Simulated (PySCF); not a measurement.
Structure problem from calculated spectra and properties.

Formula: C2H8SSi.

- 13C NMR: chemical shifts (computed TMS as zero) by class: 15.8 (1 C), -6.6 (1 C) ppm [GIAO PBE/pcSseg-2]
- Valence photoelectron: vertical ionisation energy: 8.98 eV [ΔSCF wB97X-D/def2-SVPD]
- Rotational structure: rotational constants A, B, C: 10.549, 2.315, 1.990 GHz [PBE0-D3(BJ)/def2-SVP]
- Polarisability: 74.7 au [wB97X-D/def2-SVPD]
- 1H NMR: chemical shifts (computed TMS as zero) by class: 4.98 (2 H), 2.11 (3 H), 0.42 (3 H) ppm [GIAO PBE/pcSseg-2]
- UV, first state: lowest singlet excitation: 5.62 eV (221 nm, f = 0.003) [TDDFT wB97X-D/def2-SVPD]

Gas-phase values; electronic properties from PySCF, density fitting. Levels stand in brackets. Geometry: PBE0-D3(BJ)/def2-SVP, one conformer, isolated molecule. NMR classes are plain means over equivalent atoms (diastereotopic ones count apart unless rotation or inversion swaps them), as if these changed places fast.

Q: What is the compound? Reason from the data.

A: Numbering: `[CH3:1][SiH2:2][S:3][CH3:4]`. Its formula, C2H8SSi, gives 0 degrees of unsaturation, so no ring and no π bond. 2 carbons fall into 2 classes; from least to most shielded: S-methyl carbon [C4] (15.8 ppm), Si-methyl carbon [C1] (-6.6 ppm). Hydrogen classes from least to most shielded: 2 H on an SiH2 silicon, Si2 (4.98 ppm), 3 H on an S-methyl carbon, C4 (2.11 ppm), 3 H on an Si-methyl carbon, C1 (0.42 ppm). The first electron is taken from the HOMO, whose largest Löwdin shares are 0.70 on the sulfur bonded to C and Si, 0.10 on the S-methyl carbon and 0.10 on the SiH2 silicon. The optimised geometry has point group Cs and is an asymmetric top. Structure: `C[SiH2]SC`. Computed isomers that give other values at the same levels: `[SiH3]CCS` (rotational constant A: 20.905 GHz; this holds for the one conformer computed); `CC[SiH2]S` (rotational constant A: 13.948 GHz; this holds for the one conformer computed); `CSC[SiH3]` (rotational constant A: 14.866 GHz; this holds for the one conformer computed). The assignments are read from this structure; whether some other isomer fits the data as well wasn't checked.

The values belong to the conformer `[CH3:1][SiH2:2][S:3][CH3:4]`: C1–Si2–S3–C4 -179°.

Wall-clock times with 12 atoms in the input: PBE0-D3(BJ)/def2-SVP geometry optimisation (4 runs), 9.8 to 20 s each; TDDFT wB97X-D/def2-SVPD, 40 s; PBE/pcSseg-2 NMR shielding, 49 s. They ran on one thread of various Arm Neoverse and Intel Xeon processors (where recorded). Each time covers all that its run computed. Some hosts were shared with other jobs, which can slow a run.
